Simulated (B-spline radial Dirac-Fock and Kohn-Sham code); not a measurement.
Ra: scattering cross sections and density moments

System: the Ra atom in the configuration 1s2 2s2 2p6 3s2 3p6 3d10 4s2 4p6 4d10 4f14 5s2 5p6 5d10 6s2 6p6 6d1 7s1 (an excited configuration).

Calculated with a radial atomic solver, using configuration-average Dirac-Fock orbitals.

- Sum of ⟨r⟩: 57.50 bohr
- Sum of ⟨r²⟩: 115.3 bohr²
- Sum of ⟨1/r⟩: 727.12 per bohr
- Langevin diamagnetic susceptibility: -91.3 × 10⁻⁶ cm³/mol
- Lamb shielding (α²/3)Σ⟨1/r⟩: 12910 ppm

Coherent scattering is the Thomson cross section weighted by f₀², without anomalous dispersion; incoherent scattering is Klein-Nishina weighted by S. The Lamb formula is the non-relativistic shielding expression. Electron correlation is left out.

```
hν (keV)  coherent (b)  incoherent (b)  incoherent per electron (b)
       2          4439           3.829                       0.0435
       5          3199           9.782                        0.111
  8.0478          2364           14.31                        0.163
 17.4793          1124           23.60                        0.268
      30         561.7           29.92                        0.340
      50         270.6           34.56                        0.393
     100         88.38           36.26                        0.412
    1000         1.275           18.38                        0.209
```

Incoherent scattering overtakes coherent scattering between 100 and 1000 keV.
